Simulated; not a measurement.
Species: Ga19N19H44 rod of 8 cages (charge 0, multiplicity 1).

Method: PBE-D3(BJ)/def2-SVP. No frequencies were computed at this level.

Input:
```yaml
crystal:
  periodic: [false, false, false]
  atoms:
    - { symbol: Ga, position_ang: [-1.705941, 0.599626, -0.498499] }
    - { symbol: N, position_ang: [-2.815016, -0.582826, 0.588156] }
    - { symbol: N, position_ang: [-0.579881, -0.564903, -1.64793] }
    - { symbol: N, position_ang: [-0.555098, 1.685746, 0.632293] }
    - { symbol: Ga, position_ang: [-3.994181, -1.67015, -0.522679] }
    - { symbol: Ga, position_ang: [-1.679848, -1.661574, -2.79498] }
    - { symbol: Ga, position_ang: [-1.725699, -1.698289, 1.733404] }
    - { symbol: Ga, position_ang: [0.600461, -1.687612, -0.507416] }
    - { symbol: Ga, position_ang: [0.55323, 0.584618, -2.774406] }
    - { symbol: Ga, position_ang: [0.583289, 0.532313, 1.745943] }
    - { symbol: Ga, position_ang: [0.570986, 2.832879, -0.509253] }
    - { symbol: N, position_ang: [-2.794354, -2.825806, -1.606991] }
    - { symbol: N, position_ang: [-0.602825, -2.821515, 0.648834] }
    - { symbol: N, position_ang: [-0.553256, -0.531304, 2.870464] }
    - { symbol: N, position_ang: [1.658836, -0.592832, 0.623891] }
    - { symbol: N, position_ang: [1.699066, 1.686632, -1.661218] }
    - { symbol: Ga, position_ang: [-1.68047, -3.958948, -0.531335] }
    - { symbol: Ga, position_ang: [2.842333, 0.579265, -0.511884] }
    - { symbol: N, position_ang: [-5.064011, -2.769345, 0.634051] }
    - { symbol: N, position_ang: [-2.818158, -2.842306, 2.895302] }
    - { symbol: N, position_ang: [1.699561, 1.70913, 2.866078] }
    - { symbol: N, position_ang: [1.693379, 3.98314, 0.581491] }
    - { symbol: Ga, position_ang: [-3.957845, -3.96611, -2.787421] }
    - { symbol: Ga, position_ang: [-3.921357, -3.949814, 1.749203] }
    - { symbol: Ga, position_ang: [2.860936, 2.87912, -2.762553] }
    - { symbol: Ga, position_ang: [2.80837, 2.820184, 1.745503] }
    - { symbol: N, position_ang: [-2.83668, -5.079446, 0.611646] }
    - { symbol: N, position_ang: [3.948202, 1.731074, 0.618428] }
    - { symbol: Ga, position_ang: [-6.193695, -3.927063, -0.515674] }
    - { symbol: Ga, position_ang: [2.839916, 5.107735, -0.486021] }
    - { symbol: N, position_ang: [-5.077491, -5.10224, -1.623878] }
    - { symbol: N, position_ang: [3.98951, 3.964355, -1.667103] }
    - { symbol: Ga, position_ang: [-3.962525, -6.220998, -0.521603] }
    - { symbol: Ga, position_ang: [5.086893, 2.83248, -0.524978] }
    - { symbol: N, position_ang: [3.942469, 3.950123, 2.888038] }
    - { symbol: N, position_ang: [4.005239, 6.225939, 0.614802] }
    - { symbol: Ga, position_ang: [5.117563, 5.130701, 1.744318] }
    - { symbol: N, position_ang: [6.241836, 3.955745, 0.611094] }
    - { symbol: H, position_ang: [-2.614205, 1.446292, -1.40142] }
    - { symbol: H, position_ang: [-3.449304, 0.050215, 1.233476] }
    - { symbol: H, position_ang: [-1.177129, 2.298452, 1.260533] }
    - { symbol: H, position_ang: [-4.871704, -0.789771, -1.410703] }
    - { symbol: H, position_ang: [-0.768692, -2.588094, -3.677008] }
    - { symbol: H, position_ang: [-2.577006, -0.805764, -3.641327] }
    - { symbol: H, position_ang: [1.466795, -2.550117, -1.424836] }
    - { symbol: H, position_ang: [1.462659, -0.341816, -3.671037] }
    - { symbol: H, position_ang: [-0.350488, 1.483895, -3.679702] }
    - { symbol: H, position_ang: [-0.343999, 3.717169, -1.432569] }
    - { symbol: H, position_ang: [0.078258, -3.421613, 1.229939] }
    - { symbol: H, position_ang: [-1.135198, 0.067875, 3.485117] }
    - { symbol: H, position_ang: [0.060081, -1.159923, 3.443179] }
    - { symbol: H, position_ang: [2.335275, -1.189649, 1.235292] }
    - { symbol: H, position_ang: [-0.796102, -4.86691, -1.411096] }
    - { symbol: H, position_ang: [3.737335, -0.369294, -1.420827] }
    - { symbol: H, position_ang: [-5.70369, -2.194829, 1.205012] }
    - { symbol: H, position_ang: [-3.43094, -2.208524, 3.483017] }
    - { symbol: H, position_ang: [-2.183026, -3.402751, 3.502246] }
    - { symbol: H, position_ang: [1.068469, 2.319322, 3.503092] }
    - { symbol: H, position_ang: [2.314366, 1.127224, 3.482739] }
    - { symbol: H, position_ang: [1.080029, 4.577019, 1.20342] }
    - { symbol: H, position_ang: [-3.043517, -4.861965, -3.663324] }
    - { symbol: H, position_ang: [-4.877955, -3.055975, -3.701439] }
    - { symbol: H, position_ang: [-4.818831, -4.843731, 2.648855] }
    - { symbol: H, position_ang: [3.704781, 1.945662, -3.672586] }
    - { symbol: H, position_ang: [1.977334, 3.728414, -3.674509] }
    - { symbol: H, position_ang: [-2.212597, -5.70592, 1.222426] }
    - { symbol: H, position_ang: [4.569164, 1.087158, 1.18394] }
    - { symbol: H, position_ang: [-7.111008, -3.079174, -1.431352] }
    - { symbol: H, position_ang: [-7.114273, -4.85838, 0.398656] }
    - { symbol: H, position_ang: [1.878482, 6.012787, -1.402007] }
    - { symbol: H, position_ang: [-5.705688, -5.687318, -2.252277] }
    - { symbol: H, position_ang: [4.569305, 4.597578, -2.21554] }
    - { symbol: H, position_ang: [-3.047428, -7.093213, -1.411803] }
    - { symbol: H, position_ang: [-4.890719, -7.108548, 0.404583] }
    - { symbol: H, position_ang: [6.000615, 1.95898, -1.399216] }
    - { symbol: H, position_ang: [3.346988, 4.573051, 3.499737] }
    - { symbol: H, position_ang: [4.571841, 3.342555, 3.480798] }
    - { symbol: H, position_ang: [3.34609, 6.839759, 1.233704] }
    - { symbol: H, position_ang: [4.547594, 6.868988, -0.010441] }
    - { symbol: H, position_ang: [6.011813, 6.014125, 2.643409] }
    - { symbol: H, position_ang: [6.808888, 3.34431, 1.169211] }
    - { symbol: H, position_ang: [6.840349, 4.550045, -0.008771] }
basis:
  gaussian: { orbitals: def2-svp }
hamiltonian:
  xc: pbe
  dispersion: d3bj
relax:
  max_steps: 150
  f_tol: 0.02
scf:
  lower_state_search: "off"
```

Output:

```
[...]
these checks for a lower state are left out or cut short: stability, starts, cluster_reference, orbital_swaps, neighbouring_geometries, increment
12565 factors; their error is unknown
mean field evaluation 1: about -1023749.4494 eV, gradient 2.9e2 eV
mean field evaluation 2: about -1020954.8001 eV, gradient 8.5e2 eV
mean field evaluation 4: about -1023595.5400 eV, gradient 2.9e2 eV
mean field evaluation 8: about -1023900.0789 eV, gradient 4.1e0 eV
mean field evaluation 16: about -1023899.6022 eV, gradient 3.4e-4 eV
mean field -1023899.60215147 eV, -37627.6163549893 hartree, gradient 1.9e-6 eV, S^2 0.000000; 0 other end points of the search recorded, 0 dependent functions left out
reference -1023899.60228416 eV, -37627.6163598656 hartree; 383, 383 occupied and 711, 711 virtual orbitals, 12565 factors
relax step   1: F+E_penalty+E_count = -1023904.54786575 eV  Δ(F+E_penalty+E_count) = +0.000e0 eV  max|allowed force component| = 3.384e0 eV/Å  Δτ_max = 0.0000 Å  (65 SCF iters, accepted)
these checks for a lower state are left out or cut short: stability, starts, cluster_reference, orbital_swaps, neighbouring_geometries, increment
12565 factors; their error is unknown
mean field -1023903.99667523 eV, -37627.7778507590 hartree, gradient 1.5e-6 eV, S^2 0.000000; 0 other end points of the search recorded, 0 dependent functions left out
reference -1023903.99681074 eV, -37627.7778557387 hartree; 383, 383 occupied and 711, 711 virtual orbitals, 12565 factors
relax step   2: F+E_penalty+E_count = -1023908.88397072 eV  Δ(F+E_penalty+E_count) = -4.336e0 eV  max|allowed force component| = 1.489e0 eV/Å  Δτ_max = 0.1950 Å  (49 SCF iters, accepted)
these checks for a lower state are left out or cut short: stability, starts, cluster_reference, orbital_swaps, neighbouring_geometries, increment
12565 factors; their error is unknown
mean field evaluation 32: about -1023904.1357 eV, gradient 4.1e1 eV
mean field -1023905.00572378 eV, -37627.8149326092 hartree, gradient 2.6e-6 eV, S^2 0.000000; 0 other end points of the search recorded, 0 dependent functions left out
reference -1023905.00585911 eV, -37627.8149375822 hartree; 383, 383 occupied and 711, 711 virtual orbitals, 12565 factors
relax step   3: F+E_penalty+E_count = -1023909.85693567 eV  Δ(F+E_penalty+E_count) = -9.730e-1 eV  max|allowed force component| = 5.963e-1 eV/Å  Δτ_max = 0.2000 Å  (33 SCF iters, accepted)
these checks for a lower state are left out or cut short: stability, starts, cluster_reference, orbital_swaps, neighbouring_geometries, increment
12565 factors; their error is unknown
mean field -1023904.89880309 eV, -37627.8110033461 hartree, gradient 3.1e-6 eV, S^2 0.000000; 0 other end points of the search recorded, 0 dependent functions left out
reference -1023904.89893898 eV, -37627.8110083402 hartree; 383, 383 occupied and 711, 711 virtual orbitals, 12565 factors
relax step   4: F+E_penalty+E_count = -1023909.76597543 eV  Δ(F+E_penalty+E_count) = +9.096e-2 eV  max|allowed force component| = 8.887e-1 eV/Å  Δτ_max = 0.2000 Å  (27 SCF iters, rejected (line search))
these checks for a lower state are left out or cut short: stability, starts, cluster_reference, orbital_swaps, neighbouring_geometries, increment
12565 factors; their error is unknown
mean field -1023905.30781754 eV, -37627.8260343499 hartree, gradient 2.7e-6 eV, S^2 0.000000; 0 other end points of the search recorded, 0 dependent functions left out
reference -1023905.30795324 eV, -37627.8260393368 hartree; 383, 383 occupied and 711, 711 virtual orbitals, 12565 factors
relax step   5: F+E_penalty+E_count = -1023910.15800055 eV  Δ(F+E_penalty+E_count) = -3.011e-1 eV  max|allowed force component| = 7.557e-2 eV/Å  Δτ_max = 0.0962 Å  (22 SCF iters, accepted)
these checks for a lower state are left out or cut short: stability, starts, cluster_reference, orbital_swaps, neighbouring_geometries, increment
12565 factors; their error is unknown
mean field -1023905.36903956 eV, -37627.8282842176 hartree, gradient 2.4e-6 eV, S^2 0.000000; 0 other end points of the search recorded, 0 dependent functions left out
reference -1023905.36917577 eV, -37627.8282892234 hartree; 383, 383 occupied and 711, 711 virtual orbitals, 12565 factors
relax step   6: F+E_penalty+E_count = -1023910.19294799 eV  Δ(F+E_penalty+E_count) = -3.495e-2 eV  max|allowed force component| = 2.780e-2 eV/Å  Δτ_max = 0.0731 Å  (22 SCF iters, accepted)
these checks for a lower state are left out or cut short: stability, starts, cluster_reference, orbital_swaps, neighbouring_geometries, increment
12565 factors; their error is unknown
mean field evaluation 64: about -1023905.9634 eV, gradient 5.8e-3 eV
mean field -1023905.37580307 eV, -37627.8285327721 hartree, gradient 3.9e-6 eV, S^2 0.000000; 0 other end points of the search recorded, 0 dependent functions left out
reference -1023905.37593930 eV, -37627.8285377786 hartree; 383, 383 occupied and 711, 711 virtual orbitals, 12565 factors
relax step   7: F+E_penalty+E_count = -1023910.19593375 eV  Δ(F+E_penalty+E_count) = -2.986e-3 eV  max|allowed force component| = 1.344e-2 eV/Å  Δτ_max = 0.0250 Å  (22 SCF iters, accepted)
Total energy: -1023910.19606998 eV, -37628.0056743138 hartree
Atom 0 at    -1.795874     0.564230    -0.687868 Å, force     0.005837    -0.004144    -0.005627 eV/Å
Atom 1 at    -2.810235    -0.586451     0.582676 Å, force     0.005291    -0.008967     0.004619 eV/Å
Atom 2 at    -0.559099    -0.555705    -1.620604 Å, force    -0.001962    -0.002471    -0.010591 eV/Å
Atom 3 at    -0.522009     1.712237     0.574782 Å, force     0.002263    -0.003613     0.005129 eV/Å
Atom 4 at    -4.089526    -1.751444    -0.645879 Å, force     0.009352    -0.004833    -0.002595 eV/Å
Atom 5 at    -1.757278    -1.746495    -2.878901 Å, force    -0.000163     0.001421     0.006707 eV/Å
Atom 6 at    -1.770821    -1.767630     1.636141 Å, force    -0.001806    -0.004383    -0.010444 eV/Å
Atom 7 at     0.560812    -1.793557    -0.689409 Å, force    -0.002083     0.007459    -0.006659 eV/Å
Atom 8 at     0.525658     0.526541    -2.894704 Å, force     0.001978     0.001026     0.010300 eV/Å
Atom 9 at     0.539535     0.538407     1.610186 Å, force     0.003024     0.001735    -0.013204 eV/Å
Atom 10 at     0.497059     2.860573    -0.694590 Å, force     0.003970    -0.000201    -0.005471 eV/Å
Atom 11 at    -2.855761    -2.854208    -1.623017 Å, force     0.001074     0.000748    -0.011227 eV/Å
Atom 12 at    -0.589208    -2.806911     0.582899 Å, force    -0.006882     0.002761     0.006899 eV/Å
Atom 13 at    -0.553904    -0.561682     2.842401 Å, force    -0.000838    -0.000045     0.000100 eV/Å
Atom 14 at     1.712280    -0.519642     0.569492 Å, force    -0.005888     0.004348     0.007837 eV/Å
Atom 15 at     1.731056     1.739208    -1.626329 Å, force    -0.007039    -0.006226    -0.003303 eV/Å
Atom 16 at    -1.752508    -4.086851    -0.644863 Å, force    -0.007583     0.008244    -0.002991 eV/Å
Atom 17 at     2.856380     0.504835    -0.699599 Å, force     0.000189     0.004528    -0.003415 eV/Å
Atom 18 at    -5.075687    -2.899744     0.629336 Å, force     0.001092    -0.002278     0.006207 eV/Å
Atom 19 at    -2.836476    -2.829085     2.879002 Å, force     0.012110     0.012071     0.001141 eV/Å
Atom 20 at     1.727996     1.727068     2.831643 Å, force    -0.004228    -0.008626    -0.009446 eV/Å
Atom 21 at     1.769775     4.006233     0.579003 Å, force    -0.002995    -0.005045    -0.003495 eV/Å
Atom 22 at    -4.005748    -4.014040    -2.865221 Å, force    -0.000231    -0.001970     0.007329 eV/Å
Atom 23 at    -4.135724    -4.132629     1.777966 Å, force    -0.000740    -0.000533    -0.012831 eV/Å
Atom 24 at     2.793251     2.805367    -2.901902 Å, force    -0.003326    -0.004049     0.008108 eV/Å
Atom 25 at     2.852012     2.856798     1.636070 Å, force     0.003490     0.001958    -0.000975 eV/Å
Atom 26 at    -2.900676    -5.072351     0.631348 Å, force    -0.006111     0.003692     0.002449 eV/Å
Atom 27 at     4.001103     1.778867     0.574486 Å, force    -0.005296    -0.005515    -0.004936 eV/Å
Atom 28 at    -6.403969    -4.037236    -0.498283 Å, force     0.008544    -0.005090     0.000661 eV/Å
Atom 29 at     2.786810     5.184238    -0.627788 Å, force    -0.005715    -0.003932    -0.008334 eV/Å
Atom 30 at    -5.096569    -5.096909    -1.549093 Å, force     0.000941    -0.000966     0.000937 eV/Å
Atom 31 at     3.993055     4.006491    -1.557829 Å, force     0.007516     0.006446    -0.004910 eV/Å
Atom 32 at    -4.042996    -6.402368    -0.489616 Å, force    -0.004907     0.008747     0.000264 eV/Å
Atom 33 at     5.174520     2.798466    -0.634440 Å, force    -0.003372    -0.003963    -0.007960 eV/Å
Atom 34 at     4.000677     4.000884     2.872866 Å, force    -0.011109    -0.010413    -0.002237 eV/Å
Atom 35 at     4.028967     6.234916     0.713324 Å, force     0.010399    -0.005592     0.005798 eV/Å
Atom 36 at     5.249001     5.253758     1.908299 Å, force     0.006958     0.006117     0.002793 eV/Å
Atom 37 at     6.227701     4.044656     0.700263 Å, force     0.002943     0.006299     0.013435 eV/Å
Atom 38 at    -2.690503     1.664556    -1.362484 Å, force    -0.002695     0.005165     0.003009 eV/Å
Atom 39 at    -3.457809    -0.005775     1.135886 Å, force    -0.007270     0.008610    -0.000872 eV/Å
Atom 40 at    -1.161631     2.297143     1.133258 Å, force    -0.006310     0.003948     0.000103 eV/Å
Atom 41 at    -4.997528    -0.662398    -1.330431 Å, force    -0.002562     0.002893     0.004392 eV/Å
Atom 42 at    -0.701490    -2.666971    -3.625211 Å, force    -0.000868     0.001536    -0.001079 eV/Å
Atom 43 at    -2.686679    -0.683497    -3.604263 Å, force     0.001683    -0.001572    -0.001707 eV/Å
Atom 44 at     1.657323    -2.691648    -1.365741 Å, force     0.004990    -0.001740     0.003435 eV/Å
Atom 45 at     1.613561    -0.378195    -3.610769 Å, force     0.000583     0.000812    -0.002811 eV/Å
Atom 46 at    -0.376863     1.606546    -3.624599 Å, force     0.001332     0.000987    -0.002763 eV/Å
Atom 47 at    -0.384015     3.971591    -1.368525 Å, force     0.000048     0.005101     0.002743 eV/Å
Atom 48 at    -0.008117    -3.453874     1.136550 Å, force     0.007035    -0.005356    -0.002839 eV/Å
Atom 49 at    -1.144874     0.003656     3.469106 Å, force    -0.003216     0.000033     0.000281 eV/Å
Atom 50 at     0.017637    -1.161989     3.454485 Å, force    -0.002168    -0.002723     0.002696 eV/Å
Atom 51 at     2.300038    -1.158924     1.125327 Å, force     0.004735    -0.006837     0.000970 eV/Å
Atom 52 at    -0.663502    -4.995814    -1.328334 Å, force     0.003238    -0.001702     0.003585 eV/Å
Atom 53 at     3.969369    -0.372469    -1.374944 Å, force     0.005199    -0.000387     0.001621 eV/Å
Atom 54 at    -5.718951    -2.314200     1.183743 Å, force    -0.000333     0.006235    -0.002694 eV/Å
Atom 55 at    -3.441546    -2.269172     3.495918 Å, force    -0.003102    -0.003668     0.002517 eV/Å
Atom 56 at    -2.280490    -3.430266     3.503256 Å, force    -0.003590    -0.002471    -0.000129 eV/Å
Atom 57 at     1.136050     2.295947     3.454726 Å, force    -0.004021     0.003285     0.005393 eV/Å
Atom 58 at     2.300412     1.134949     3.451436 Å, force     0.001448    -0.002114     0.004292 eV/Å
Atom 59 at     1.120412     4.578316     1.139656 Å, force    -0.003856     0.003363     0.003726 eV/Å
Atom 60 at    -3.020440    -5.005000    -3.626182 Å, force    -0.002665    -0.000263    -0.001975 eV/Å
Atom 61 at    -4.991324    -3.038784    -3.645386 Å, force    -0.000109    -0.001028    -0.001288 eV/Å
Atom 62 at    -4.867088    -4.861891     2.969962 Å, force     0.002917     0.001356     0.009833 eV/Å
Atom 63 at     3.932004     1.953163    -3.598499 Å, force     0.002228     0.002730    -0.003260 eV/Å
Atom 64 at     1.939014     3.941517    -3.599744 Å, force     0.001850     0.002948    -0.002319 eV/Å
Atom 65 at    -2.314586    -5.714615     1.186158 Å, force     0.007547    -0.002520    -0.000100 eV/Å
Atom 66 at     4.575929     1.129978     1.132864 Å, force     0.003797    -0.004356     0.004002 eV/Å
Atom 67 at    -7.204264    -2.998939    -1.397474 Å, force    -0.004384    -0.002615     0.002746 eV/Å
Atom 68 at    -7.166879    -4.937130     0.577808 Å, force     0.003007    -0.000732     0.004044 eV/Å
Atom 69 at     2.001275     6.326263    -1.359756 Å, force     0.002282     0.006575     0.001720 eV/Å
Atom 70 at    -5.679557    -5.681387    -2.172300 Å, force    -0.001465    -0.000795    -0.003672 eV/Å
Atom 71 at     4.525874     4.542273    -2.260812 Å, force    -0.002800    -0.003943     0.004298 eV/Å
Atom 72 at    -3.008720    -7.215357    -1.381740 Å, force    -0.002148    -0.003823     0.002255 eV/Å
Atom 73 at    -4.948360    -7.152274     0.591403 Å, force     0.000220     0.003201     0.003847 eV/Å
Atom 74 at     6.314834     2.012936    -1.369004 Å, force     0.006457     0.004239     0.000308 eV/Å
Atom 75 at     3.407928     4.556595     3.508693 Å, force    -0.003506     0.001253     0.003216 eV/Å
Atom 76 at     4.558275     3.404360     3.503462 Å, force     0.003091    -0.002537     0.003069 eV/Å
Atom 77 at     3.425734     6.870042     1.258796 Å, force    -0.003253     0.006381    -0.001857 eV/Å
Atom 78 at     4.577930     6.879978     0.122848 Å, force    -0.000208     0.000742    -0.003300 eV/Å
Atom 79 at     6.108635     6.108653     2.913190 Å, force    -0.005585    -0.004217     0.002242 eV/Å
Atom 80 at     6.875591     3.446835     1.237002 Å, force    -0.001150    -0.000127    -0.004346 eV/Å
Atom 81 at     6.860570     4.601755     0.104123 Å, force    -0.001123    -0.000614    -0.003393 eV/Å
Dipole moment:     5.431598     5.431997     6.094816 e Å
Checks for a lower state left out: stability, starts, cluster_reference, orbital_swaps, neighbouring_geometries, increment
```

Cost: very roughly 50 core-minutes.
